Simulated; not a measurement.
Benzotrithiophene (C12H6S3). The state is a singlet with charge 0. Geometry PBE-D4/def2-SVP.

Cartesian coordinates in Å:
```
C -3.299 0.261 1.266
C -2.113 0.078 1.935
C -0.981 0.024 1.051
C -1.360 0.174 -0.309
S -3.088 0.375 -0.460
C -0.410 0.154 -1.370
C -0.599 0.288 -2.788
C 0.581 0.215 -3.488
S 1.965 -0.019 -2.455
C 0.957 -0.023 -1.029
C 1.391 -0.178 0.319
C 2.712 -0.366 0.853
C 2.718 -0.476 2.223
S 1.123 -0.356 2.916
C 0.403 -0.151 1.338
H -4.307 0.338 1.690
H -2.044 -0.017 3.027
H -1.577 0.434 -3.266
H 0.726 0.286 -4.573
H 3.621 -0.417 0.239
H 3.581 -0.624 2.883
```

**Question.** Estimate the orbital energies around the gap (eV) with PBE-D4/def2-SVP, PBE-D4/def2-TZVP, r2SCAN-D4/def2-TZVP, PBE0-D4/def2-SVP, PBE0-D4/def2-TZVP.

**Answer.** 
```tsv
orbital	PBE-D4/def2-SVP	PBE-D4/def2-TZVP	r2SCAN-D4/def2-TZVP	PBE0-D4/def2-SVP	PBE0-D4/def2-TZVP
HOMO−9	-9.10	-9.10	-9.45	-10.63	-10.56
HOMO−8	-8.55	-8.56	-8.89	-9.97	-9.93
HOMO−7	-8.37	-8.37	-8.67	-9.78	-9.70
HOMO−6	-8.37	-8.36	-8.67	-9.78	-9.70
HOMO−5	-7.20	-7.25	-7.53	-8.48	-8.47
HOMO−4	-6.90	-6.95	-7.21	-8.11	-8.10
HOMO−3	-6.90	-6.95	-7.20	-8.11	-8.10
HOMO−2	-5.86	-5.91	-6.13	-6.97	-6.96
HOMO−1	-5.18	-5.24	-5.39	-6.12	-6.11
HOMO	-5.18	-5.24	-5.39	-6.12	-6.11
LUMO	-1.66	-1.78	-1.68	-0.96	-1.03
LUMO+1	-1.66	-1.78	-1.68	-0.96	-1.03
LUMO+2	-1.10	-1.34	-1.19	-0.23	-0.46
LUMO+3	-0.53	-0.96	-0.74	0.46	0.05
LUMO+4	0.23	-0.27	0.01	1.28	0.77
LUMO+5	0.23	-0.27	0.01	1.28	0.77
```

Wall time of the runs with 21 atoms in the input: PBE-D4/def2-SVP single point, 7 s; PBE0-D4/def2-SVP single point, 14 s; PBE-D4/def2-TZVP single point, 18 s; r2SCAN-D4/def2-TZVP single point, 41 s; PBE0-D4/def2-TZVP single point, 74 s. They ran on 4 threads of Arm Neoverse V1. The times give a sense of scale, and aren't a controlled comparison. The hosts were shared, and the program was a development build.
